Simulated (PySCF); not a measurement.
# A survey of ¹⁷O NMR shifts

Level of theory: NMR shieldings at PBE0/pcSseg-1/GIAO, structure optimised with GFN2-xTB, in PySCF (rapidly exchanging positions averaged, in vacuum, one conformer, non-relativistic).

Shieldings were converted by a linear fit to measured shifts: ¹⁷O (scatter 10.7 ppm rms, 12.2 ppm with the 3 outliers that the fit left out vs liquid water, solution or neat liquid). A few per cent of atoms miss by over 2 rms, more outside the fitted compound classes.

Q: Give the ¹⁷O shifts of `CC[C@@H]1CC(F)=C(F)[S@]1=O`, `C#CCS(=O)(=O)Cl`, `O=[S@@]1CCc2ccccc21`.

A: 
| compound | environment | δ (ppm) |
| --- | --- | --- |
| CC[C@@H]1CC(F)=C(F)[S@]1=O | S=O oxygen | 44.8 |
| C#CCS(=O)(=O)Cl | S=O oxygen (×2) | 245.9 |
| O=[S@@]1CCc2ccccc21 | S=O oxygen | 40.5 |

Q: Order these by ¹⁷O shift, lowest first.
A. CC(=O)c1ccc(S)cc1
B. COc1cnc[nH]1
C. O=S(=O)(Cl)c1ccccc1Cl
D. [H]/N=C/C=C/NC=O
E. CCc1ncno1

A: B (32.1 ppm, ether oxygen), C (251.7 ppm, S=O oxygen), E (338.4 ppm, aromatic ring oxygen), D (371.4 ppm, amide-type carbonyl oxygen), A (542.2 ppm, ketone oxygen).

In solution the two oxygens of a carboxylic acid give one averaged line by proton exchange, and hydrogen bonding shields acid and N–H amide carbonyl oxygens by tens of ppm; neither is in these numbers.

Time and hardware: 8 timed runs behind this (PBE0/pcSseg-1 NMR shielding; inputs of 10 to 18 atoms) took 19 to 53 s of wall time each (median 37 s), on one thread of various Arm Neoverse and Intel Xeon processors (where recorded). Some hosts were shared, so the times are rough.
